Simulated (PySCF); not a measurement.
Compound: C6H11As.
Cartesian coordinates in Å at the PBE0-D3(BJ)/def2-SVP level; atoms count from 1:
```
atom  x, y, z in Å
C1     3.287    1.074    1.007
C2     2.581    0.215    0.524
C3     1.696   -0.791   -0.021
As4   -0.069   -0.794    0.914
C5    -0.996   -1.908   -0.416
C6    -0.656    0.965    0.241
C7    -2.081    1.307    0.644
H8     3.923    1.829    1.429
H9     2.131   -1.797    0.098
H10    1.526   -0.623   -1.098
H11   -0.846   -1.530   -1.439
H12   -0.625   -2.942   -0.352
H13   -2.073   -1.921   -0.192
H14   -0.533    0.985   -0.855
H15    0.057    1.695    0.659
H16   -2.203    1.300    1.739
H17   -2.808    0.593    0.226
H18   -2.368    2.308    0.286
```

All values: PBE0/pcSseg-1 (PySCF, non-relativistic), on one gas-phase PBE0-D3(BJ)/def2-SVP geometry that isn't relaxed in the solvent. The solvent is an IEF-PCM continuum (cavity from Bondi-type radii × 1.2). Specific hydrogen bonds and non-electrostatic terms are outside this model. Spin–orbit coupling is left out although an atom past zinc is present.

```json
{"run": "gas", "E − E(gas) (kJ/mol)": "0.00", "HOMO (eV)": "-6.71", "HOMO–LUMO gap (eV)": "7.21", "dipole (D)": "1.39"}
{"run": "P", "E − E(gas) (kJ/mol)": "-13.71", "HOMO (eV)": "-6.70", "HOMO–LUMO gap (eV)": "7.23", "dipole (D)": "1.89"}
{"run": "Q", "E − E(gas) (kJ/mol)": "-16.63", "HOMO (eV)": "-6.71", "HOMO–LUMO gap (eV)": "7.24", "dipole (D)": "2.01"}
```

Q: The runs were made in chloroform and dichloromethane. Which run belongs to which solvent?

A: P = chloroform, Q = dichloromethane. The dielectric constants are 4.711 (chloroform), 8.93 (dichloromethane), and the energy falls further as ε rises. In this model the ground state sees the solvent through ε alone.

Q: How constant is the ratio of the lowering to (ε − 1)/(2ε + 1)?

A: 
| solvent | (ε − 1)/(2ε + 1) | E − E(gas) (kJ/mol) | ratio (kJ/mol) | polarisation term (kJ/mol) |
| --- | --- | --- | --- | --- |
| chloroform | 0.356 | -13.71 | -38.5 | -15.17 |
| dichloromethane | 0.420 | -16.63 | -39.5 | -18.85 |

The ratio changes by +2.7 % in size from chloroform to dichloromethane. The polarisation term is half the interaction of the solute with the induced surface charges.

Time and hardware: 3 timed runs behind this (PBE0/pcSseg-1 NMR shielding; inputs of 18 atoms) took 31 to 34 s of wall time each, on one thread of Arm Neoverse V1. The hosts were shared with other jobs, which can slow a run.
